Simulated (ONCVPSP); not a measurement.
Building the ONCV potential for Pr (PBE, scalar-relativistic).

ONCVPSP 4.0.1 was run on this input:

```
# ATOM AND REFERENCE CONFIGURATION
# atsym  z   nc   nv     iexc    psfile
  Pr 59.00    9    4        4      upf
#
#   n    l    f
    1    0    2.00
    2    0    2.00
    2    1    6.00
    3    0    2.00
    3    1    6.00
    3    2   10.00
    4    0    2.00
    4    1    6.00
    4    2   10.00
    4    3    3.00
    5    0    2.00
    5    1    6.00
    6    0    2.00
#
# PSEUDOPOTENTIAL AND OPTIMIZATION
# lmax
    3
#
#   l,   rc,      ep,       ncon, nbas, qcut
    0    2.40    0.00    4    8    5.80
    1    2.20    0.00    5    9    5.10
    2    2.45    0.08    5    8    3.40
    3    1.30    0.00    3    8   14.10
#
# LOCAL POTENTIAL
# lloc, lpopt,  rc(5),   dvloc0
    4    5    1.15    6.00
#
# VANDERBILT-KLEINMAN-BYLANDER PROJECTORs
# l, nproj, debl
    0    2    3.10
    1    1    1.90
    2    1    3.70
    3    1    2.90
#
# MODEL CORE CHARGE
# icmod, fcfact, rcfact
    0    0.00    0.00
#
# LOG DERIVATIVE ANALYSIS
# epsh1, epsh2, depsh
   -3.00    5.00    0.02
#
# OUTPUT GRID
# rlmax, drl
    6.00    0.01
#
# TEST CONFIGURATIONS
# ncnf
    4
# nvcnf
#   n    l    f
    4
    4    3    3.00
    5    0    2.00
    5    1    6.00
    6    0    1.00
#
    4
    4    3    3.00
    5    0    2.00
    5    1    6.00
    6    0    0.00
#
    4
    4    3    2.00
    5    0    2.00
    5    1    6.00
    6    0    0.00
#
    5
    4    3    3.00
    5    0    2.00
    5    1    6.00
    6    0    1.00
    6    1    1.00
#
```

Command:

```bash
oncvpsp.x < Pr.dat > Pr.out
```

The program printed (shortened: citation, most of the input echo, consistency checks and plot data are left out):

```
ONCVPSP  (Optimized Norm-Conservinng Vanderbilt PSeudopotential)
scalar-relativistic version 4.0.1

#   n    l    f        energy (Ha)
    1    0    2.00    -1.5367677E+03
    2    0    2.00    -2.4722674E+02
    2    1    6.00    -2.2120055E+02
    3    0    2.00    -5.3337223E+01
    3    1    6.00    -4.5095328E+01
    3    2   10.00    -3.3529688E+01
    4    0    2.00    -1.0601816E+01
    4    1    6.00    -7.9097411E+00
    4    2   10.00    -4.0609823E+00
    4    3    3.00    -4.5966486E-02
    5    0    2.00    -1.4342189E+00
    5    1    6.00    -7.8911608E-01
    6    0    2.00    -1.2722696E-01

Reference configufation results
  iterations    33
  all-electron total energy (Ha)   -9.23733116D+03

Begin loop to  construct optimized pseudo wave functions
and semi-local pseudopoentials for all angular momenta

Calculating optimized projector #   1

 for l=   0

    Fraction of norm inside rc  0.947275
    Optimizing pswf for qcut=   5.80 a_B^-1,  ecut=  16.81 Ha
    Residual kinetic energy error=  1.06D-07 Ha

    Energy error per electron        Cutoff
         Ha          eV             Ha
         0.01000     0.27211        7.62
         0.00100     0.02721       10.37
         0.00010     0.00272       12.54
         0.00001     0.00027       14.03

Calculating optimized projector #   2

 for l=   0

    Fraction of norm inside rc  0.057636
    Optimizing pswf for qcut=   5.80 a_B^-1,  ecut=  16.81 Ha
    Residual kinetic energy error=  1.62D-07 Ha

    Energy error per electron        Cutoff
         Ha          eV             Ha
         0.01000     0.27211        5.26
         0.00100     0.02721        9.09
         0.00010     0.00272       11.83
         0.00001     0.00027       13.86

Calculating optimized projector #   1

 for l=   1

    Fraction of norm inside rc  0.789259
    Optimizing pswf for qcut=   5.09 a_B^-1,  ecut=  12.97 Ha
    Residual kinetic energy error=  2.29D-04 Ha

    Energy error per electron        Cutoff
         Ha          eV             Ha
         0.01000     0.27211        4.46
         0.00100     0.02721       10.78
         0.00010     0.00272       21.30
         0.00001     0.00027       51.42

WARNING wellstate: moderately localized bound state found for n= 5 l=  2
WARNING scattering state with energy  0.05000000
WARNING will be used for the first projector

   Wellstate for l =  2  n =  6
     eigenvalue =   0.0500
     asymptotic potential =   0.5500
     half-point radius = 23.7523

Calculating optimized projector #   1

 for l=   2

    Fraction of norm inside rc  0.064043
    Optimizing pswf for qcut=   3.40 a_B^-1,  ecut=   5.78 Ha
    Residual kinetic energy error=  2.95D-04 Ha

    Energy error per electron        Cutoff
         Ha          eV             Ha
         0.01000     0.27211        2.94
         0.00100     0.02721        4.87
         0.00010     0.00272        6.78
         0.00001     0.00027       13.91

Calculating optimized projector #   1

 for l=   3

    Fraction of norm inside rc  0.679917
    Optimizing pswf for qcut=  14.10 a_B^-1,  ecut=  99.42 Ha
    Residual kinetic energy error=  1.19D-04 Ha

    Energy error per electron        Cutoff
         Ha          eV             Ha
         0.01000     0.27211       63.62
         0.00100     0.02721       74.39
         0.00010     0.00272      148.87

Construct Vanderbilt / Kleinmman-Bylander projectors

B matrix Hermiticity error, ll=   0
   1   2    8.4269E-05

  Orthonormal projector coefficients  8.4363E+00  1.0260E+00

Pseudoatom total energy  -46.990061

Diagnostic tests using Vanderbilt-Kleinman-Bylander pseudopotentials
  1 or more projectors used as specified by nproj input data

   l    rcore       rmatch      e in        delta e   norm test  slope test

   0   2.4059108   2.4789595  -1.4342189  -0.0000001   1.0000904   1.0000853
   0   2.4059108   2.4789595  -0.1272270   0.0000012   1.0000168   1.0000091

   1   2.2126249   2.2798050  -0.7891161  -0.0000024   0.9999972   1.0000047

   2   2.4641744   2.5389921   0.0500000   0.0000008   1.0000008   1.0000008

   3   1.3070298   1.3467141  -0.0459665  -0.0000049   1.0000267   0.9999379

 Testing for bound ghosts
   n   l    E NL Schr. Eq   E Basis Diag.   E Cutoff

   1   0       -1.434219       -1.434160     45.70
       0                       -0.357950     45.70  WARNING - GHOST(-)
   2   0       -0.127226       -0.101749     45.70

   2   1       -0.789118       -0.789082     61.93

   3   2       -0.074455       -0.066641     42.49

   4   3       -0.045971       -0.036413    173.20

 Testing for highly-localized positive-energy ghosts
       l    <radius>/rc     E Basis Diag.   E Cutoff

Test configuration 0

   n   l     f        eae           eps        diff
   1   0  2.0000-1536.76774690
   2   0  2.0000 -247.22674078
   2   1  6.0000 -221.20054891
   3   0  2.0000  -53.33722311
   3   1  6.0000  -45.09532760
   3   2 10.0000  -33.52968810
   4   0  2.0000  -10.60181603
   4   1  6.0000   -7.90974107
   4   2 10.0000   -4.06098225
   4   3  3.0000   -0.04596649   -0.04597142   -4.93D-06
   5   0  2.0000   -1.43421894   -1.43421905   -1.10D-07
   5   1  6.0000   -0.78911608   -0.78911849   -2.40D-06
   6   0  2.0000   -0.12722696   -0.12722572    1.24D-06

    Total energies and differences
      AE_ref= -9.23733116D+03  AE_tst= -9.23733116D+03  dif=  0.00D+00
      PS_ref= -4.69900615D+01  PS_tst= -4.69900615D+01  dif= -9.95D-14
      PSP excitation error=  9.95D-14

Test configuration 1

   n   l     f        eae           eps        diff
   1   0  2.0000-1536.98136812
   2   0  2.0000 -247.43930077
   2   1  6.0000 -221.41326339
   3   0  2.0000  -53.54830263
   3   1  6.0000  -45.30643902
   3   2 10.0000  -33.74093848
   4   0  2.0000  -10.81340060
   4   1  6.0000   -8.12153703
   4   2 10.0000   -4.27314054
   4   3  3.0000   -0.25833118   -0.25869508   -3.64D-04
   5   0  2.0000   -1.64948049   -1.64925296    2.28D-04
   5   1  6.0000   -1.00395780   -1.00385329    1.05D-04
   6   0  1.0000   -0.29698173   -0.29693370    4.80D-05

    Total energies and differences
      AE_ref= -9.23733116D+03  AE_tst= -9.23712024D+03  dif=  2.11D-01
      PS_ref= -4.69900615D+01  PS_tst= -4.67797491D+01  dif=  2.10D-01
      PSP excitation error=  6.03D-04

Test configuration 2

psatom: WARNING lschvkbb convergence error n,l,iter=   4   3   3
ea(ii),et,emin,emax -4.597142E-02 -5.056856E-02 -5.056856E-02 -5.056856E-02
run_config: WARNING for fully non-local PS atom, stg. 1
 WARNING no output for configuration 3

Test configuration 3

psatom: WARNING lschvkbb convergence error n,l,iter=   4   3   3
ea(ii),et,emin,emax -4.597142E-02 -5.056856E-02 -5.056856E-02 -5.056856E-02
run_config: WARNING for fully non-local PS atom, stg. 1
 WARNING no output for configuration 4

Test configuration 4

   n   l     f        eae           eps        diff
   1   0  2.0000-1536.80951103
   2   0  2.0000 -247.26806941
   2   1  6.0000 -221.24192665
   3   0  2.0000  -53.37785525
   3   1  6.0000  -45.13597310
   3   2 10.0000  -33.57041056
   4   0  2.0000  -10.64283874
   4   1  6.0000   -7.95088157
   4   2 10.0000   -4.10233141
   4   3  3.0000   -0.08746788   -0.08508022    2.39D-03
   5   0  2.0000   -1.47772864   -1.47509403    2.63D-03
   5   1  6.0000   -0.83215556   -0.82975534    2.40D-03
   6   0  1.0000   -0.15066276   -0.14957361    1.09D-03
   6   1  1.0000   -0.06531777   -0.06591046   -5.93D-04

    Total energies and differences
      AE_ref= -9.23733116D+03  AE_tst= -9.23724730D+03  dif=  8.39D-02
      PS_ref= -4.69900615D+01  PS_tst= -4.69080769D+01  dif=  8.20D-02
      PSP excitation error=  1.87D-03
```

Note: ghosts flagged at negative energy: s at -9.7 eV; no localised positive-energy state flagged. A true bound ghost makes a file unfit for plane-wave use.

The run took about 7.1 s on one core of a shared server CPU.
